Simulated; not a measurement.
Isolated molecules relaxed with PBE0-D4/def2-TZVP; ΔE leaves out vibrations. CBS: MP2 limit from def2 TZ/QZ plus the TZ coupled-cluster correction, frozen cores. This one scheme is used for every species. Functionals use def2-TZVPP. B3LYP here is the variant with VWN-RPA as its local correlation; programs differ in this. For Ga, Ge outer-core shells are correlated without core-valence functions, which leaves a few kJ/mol of doubt a bond. Scalar relativity is left out up to krypton. One conformer a species, not always the lowest.

Reaction (formal exchange of groups at a Ge–Si bond): `C#[C][GeH2][SiH3]` + `[NH2][GaH2]` → `C#[C][GeH2][GaH][NH2]` + SiH₄

**Question.** Is it downhill or uphill in electronic energy at CCSD(T)/CBS, and by how much? (Estimate.)

**Answer.** The program gave: Downhill: ΔE = -6.2 kcal/mol.

**Question.** What do these levels give: PBE-D4, r2SCAN-D4, PBE0-D4, ωB97X-V, ωB97M-V, B2PLYP, PBE, r2SCAN, B3LYP, MP2/def2-QZVPP, HF/CBS(def2), MP2/CBS(def2)? (Best estimate.)

**Answer.** The calculation gave: PBE-D4 -5.3, r2SCAN-D4 -5.3, PBE0-D4 -5.3, ωB97X-V -5.1, ωB97M-V -5.7, B2PLYP -6.3, PBE -5.2, r2SCAN -5.3, B3LYP -6.2, MP2/def2-QZVPP -6.5, HF/CBS(def2) -5.7, MP2/CBS(def2) -6.6 kcal/mol.

Largest T1 diagnostic among the species: 0.014.

Wall-clock times of runs on species here (5 to 11 atoms): PBE-D4/def2-TZVPP single point (4 runs), 0.4 to 2.5 s each on 2 to 4 threads, plus one NVIDIA H100 GPU for one of the runs; CCSD(T)/def2-QZVPP single point (2 runs), 12 to 34 s each on 2 to 4 threads. They ran on various AMD EPYC and Arm Neoverse processors (where recorded). Some hosts and some GPUs were shared, so the times are rough. The program was a development build.
